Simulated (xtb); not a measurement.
AgI, triplet, at a GFN2-xTB geometry (such geometries of metal compounds can be far from the true shape) (the triplet is an excited state: the ground state of the AgI molecule is a closed-shell singlet).

Here is a job for xtb.
```
$ xtb mol.xyz --gfn 2 --uhf 2 --grad --json

# file mol.xyz
2

Ag    -0.00000000    -0.00000000    -1.54269681
I      0.00000000     0.00000000     1.36805189
```

Problem. What does this run give for the partial charges in atom order, total energy, dipole moment?

Solution. 
The partial charges in atom order is Ag1 0.10, I2 -0.10 and the total energy comes out as -7.6341 Eh. The dipole moment comes out as 1.94 D.
